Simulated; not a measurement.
One change: `C[SiH](N)O` becomes `C[SiH](O)[SiH2]O`.

PBE0-D4/def2-TZVP geometries, multiplicity 1. Each molecule was computed in one conformer, which needn't be the lowest.

```tsv
property	`C[SiH](N)O`
HOMO energy (PBE/def2-TZVPP) / eV	-6.00
HOMO–LUMO gap (PBE/def2-TZVPP) / eV	6.05
size of the dipole moment (ωB97M-V/def2-TZVPP) / D	2.15
size of the dipole moment (B3LYP/def2-TZVPP) / D	2.14
HOMO energy (ωB97M-V/def2-TZVPP) / eV	-9.83
HOMO energy (B3LYP/def2-TZVPP) / eV	-7.21
```

(1) What does the change do to each property? (An estimate is asked.)

Results:

(1) The calculation gave: 
```tsv
property	`C[SiH](O)[SiH2]O`	shift
HOMO energy (PBE/def2-TZVPP) / eV	-6.34	-0.34
HOMO–LUMO gap (PBE/def2-TZVPP) / eV	4.89	-1.16
size of the dipole moment (ωB97M-V/def2-TZVPP) / D	1.86	-0.29
size of the dipole moment (B3LYP/def2-TZVPP) / D	1.86	-0.28
HOMO energy (ωB97M-V/def2-TZVPP) / eV	-9.65	0.18
HOMO energy (B3LYP/def2-TZVPP) / eV	-7.39	-0.18
```

With PBE0 the HOMO falls by 0.13 eV and the LUMO falls by 1.47 eV, so the gap narrows by about 1.34 eV. PBE moves the HOMO by -0.34 eV and ωB97M-V by 0.18 eV. Dipoles are sizes alone; their direction can turn.

B3LYP here is the variant with VWN-RPA as its local correlation; programs differ in this.

Positive LUMOs are unbound, so they and the gaps depend on the basis.

Wall times of runs on species here (11 to 13 atoms): PBE0-D4/def2-TZVPP single point (2 runs), 3.5 to 3.9 s each on 2 to 4 threads; B97M-V/def2-TZVPP single point, 11 s on 2 threads; PBE0-D4/def2-TZVP relaxation (2 runs), 35 to 71 s each on 2 to 4 threads; PBE0-D4/def2-TZVP vibrational analysis, 2.5 min on 2 threads. The processor was Arm Neoverse V2 (where recorded). Some hosts were shared, and the program was a development build.
